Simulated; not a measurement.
C₇H₆MoO₅Se⁺, that is Mo(SeMe2)(CO)5 with one electron fewer. Charge 1, multiplicity 2. Geometry r2SCAN-D4/def2-SVP; atoms count from 1.

```xyz
20

Mo    1.248   -0.242   -0.399
Se   -0.772    1.166    0.453
C    -1.531    0.414    2.082
C    -2.314    0.983   -0.723
H    -1.865   -0.616    1.896
H    -2.372    1.051    2.386
H    -0.745    0.437    2.849
H    -2.614   -0.073   -0.782
H    -3.126    1.599   -0.313
H    -2.019    1.360   -1.711
C     2.588   -1.644   -1.056
O     3.317   -2.442   -1.421
C     2.742    1.245   -0.505
O     3.575    2.015   -0.576
C    -0.129   -1.799   -0.338
O    -0.908   -2.633   -0.295
C     0.699    0.185   -2.334
O     0.386    0.425   -3.408
C     1.777   -0.613    1.554
O     2.063   -0.818    2.642
```

In the def2 sets Mo takes a core potential; there is no spin–orbit coupling. Single mean-field runs in def2-TZVP are fitted with def2-universal-jkfit.

Question: Estimate the Mulliken populations from the PBE0/def2-TZVP orbitals of the program.

Answer: 
| atom | charge (e) | spin (α − β) | d electrons |
| --- | --- | --- | --- |
| Mo1 | 0.01 | 0.84 | 4.84 |
| Se2 | 0.22 | 0.10 | – |
| C3 | -0.42 | 0.00 | – |
| C4 | -0.42 | 0.00 | – |
| H5 | 0.18 | 0.00 | – |
| H6 | 0.19 | 0.00 | – |
| H7 | 0.19 | 0.00 | – |
| H8 | 0.18 | 0.00 | – |
| H9 | 0.19 | 0.00 | – |
| H10 | 0.19 | 0.00 | – |
| C11 | 0.09 | -0.03 | – |
| O12 | 0.00 | 0.07 | – |
| C13 | 0.10 | -0.03 | – |
| O14 | 0.02 | 0.07 | – |
| C15 | 0.10 | -0.03 | – |
| O16 | 0.00 | 0.03 | – |
| C17 | 0.11 | -0.02 | – |
| O18 | -0.02 | 0.00 | – |
| C19 | 0.11 | -0.02 | – |
| O20 | -0.02 | 0.00 | – |
Mulliken values depend strongly on the basis.

Question: Where does the spin sit?

Answer: Summed by element: Mo 0.84, Se 0.10, C -0.11, H 0.01, O 0.16, of 1 unpaired in all. Largest on single atoms: Mo1 0.84, Se2 0.10, O12 0.07.

Question: And the Mayer bond orders between heavy atoms (over 0.3)?

Answer: Mo1–Se2 0.85 (2.61 Å); Mo1–C11 0.96 (2.05 Å); Mo1–C13 0.84 (2.11 Å); Mo1–C15 0.86 (2.08 Å); Mo1–C17 0.99 (2.06 Å); Mo1–C19 0.99 (2.06 Å); Se2–C3 0.99 (1.95 Å); Se2–C4 0.99 (1.95 Å); C11–O12 2.38 (1.14 Å); C13–O14 2.41 (1.14 Å); C15–O16 2.37 (1.14 Å); C17–O18 2.34 (1.14 Å); C19–O20 2.34 (1.14 Å).
